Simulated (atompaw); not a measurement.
# Cutoff test, Cd, PAW (atompaw)

| Quantity | Value |
| --- | --- |
| Element | Cd (Z = 48) |
| Generator | atompaw 4.2.0.5 |
| Type | PAW |
| Functional | PBE |
| Relativity | scalar-relativistic |
| Frozen core | [Ar] 3d10 4s2 |
| Valence charge | 18 |
| Reference configuration | 4p6 4d10 5s2 5p0 |
| Partial waves | 5s (bound): rc 2.50 bohr; 5s channel at 2.2 Ry: rc 2.50 bohr; 4p (bound): rc 1.55 bohr; 5p (bound, empty): rc 1.50 bohr; 4d (bound): rc 1.40 bohr; 4d channel at 1 Ry: rc 2.50 bohr |
| Local potential | bessel scheme, radius 1.95 bohr |
| Core correction | smooth core density matched at 1.85 bohr |
| Augmentation charge | besselshape compensation charge, radius 1.80 bohr; PAW radius 2.50 bohr; waves and projectors: custom polynom vanderbiltortho |

The pseudo-atom Hamiltonian at the reference potential is diagonalised in spherical Bessel functions j_l(qr) that vanish at 20 bohr, with q² up to the cutoff. All-electron valence levels (Ry): 5s -0.4160, 4p -4.9220, 5p -0.0870, 4d -0.8624.

**Question.** How do the lowest levels (Ry) of each channel move with the cutoff, and are there ghosts?

**Answer.**

```tsv
cutoff (Ry)	s #1	s #2	p #1	p #2	p #3	d #1	d #2	f #1	f #2	Σ f·Δε (mRy)
8	-0.4156	0.0049	-2.8783	-0.0267	0.0687	0.0626	0.1505	0.1124	0.2377	21512.6
15	-0.4159	0.0049	-4.5170	-0.0682	0.0545	0.0625	0.1504	0.1124	0.2377	11679.3
25	-0.4160	0.0049	-4.9032	-0.0855	0.0506	-0.5445	0.0630	0.1124	0.2377	3291.9
40	-0.4160	0.0049	-4.9192	-0.0868	0.0504	-0.8538	0.0629	0.1124	0.2377	102.9
55	-0.4160	0.0049	-4.9216	-0.0869	0.0504	-0.8601	0.0629	0.1124	0.2377	25.0
80	-0.4160	0.0049	-4.9219	-0.0869	0.0503	-0.8620	0.0629	0.1124	0.2377	4.8
110	-0.4160	0.0049	-4.9220	-0.0870	0.0503	-0.8622	0.0629	0.1124	0.2377	1.3
160	-0.4160	0.0049	-4.9220	-0.0870	0.0503	-0.8623	0.0629	0.1124	0.2377	0.2
400	-0.4160	0.0049	-4.9220	-0.0870	0.0503	-0.8624	0.0629	0.1124	0.2377	0.0
```

Result: no extra level below or beside the all-electron valence levels (s, p, d, f tested); 10 mRy is reached at 80 Ry and 1 mRy at 120 Ry.

The atompaw run behind this took 6.2 s on one thread (processor not recorded).
